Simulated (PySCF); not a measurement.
Isomers of C3H6S. Isolated molecules, 0 K electronic values unless said otherwise. One relaxed conformer stands for each flexible species; it need not be the lowest. Strings in code marks are SMILES.

The S1 excitation (TDA) from two functionals at the same geometries (PBE0-D3(BJ)/def2-TZVP), both in PySCF: PBE-D3(BJ)/def2-TZVP and ωB97X-D3(BJ)/def2-TZVP. Excitations are Tamm–Dancoff values on a coarser integration grid. The basis has no diffuse functions, so Rydberg states are missing or too high.

```json
[
 {"species": "`SC1CC1` (H–S–C–C torsion 37°)", "PBE-D3(BJ)/def2-TZVP (eV)": "4.95", "ωB97X-D3(BJ)/def2-TZVP (eV)": "5.38"},
 {"species": "`C/C=C/S` (C–C–S–H torsion 0°)", "PBE-D3(BJ)/def2-TZVP (eV)": "4.83", "ωB97X-D3(BJ)/def2-TZVP (eV)": "5.40"},
 {"species": "`CCC=S` (C–C–C–S torsion 120°)", "PBE-D3(BJ)/def2-TZVP (eV)": "2.39", "ωB97X-D3(BJ)/def2-TZVP (eV)": "2.54"},
 {"species": "`C1CSC1`", "PBE-D3(BJ)/def2-TZVP (eV)": "4.40", "ωB97X-D3(BJ)/def2-TZVP (eV)": "4.74"}
]
```

Over these rows, drawn at random from the members with no instability flagged (it was tested for open shells, ions and some series alone), PBE minus ωB97X-D3(BJ): mean -0.37 eV, from -0.57 eV to -0.14 eV.
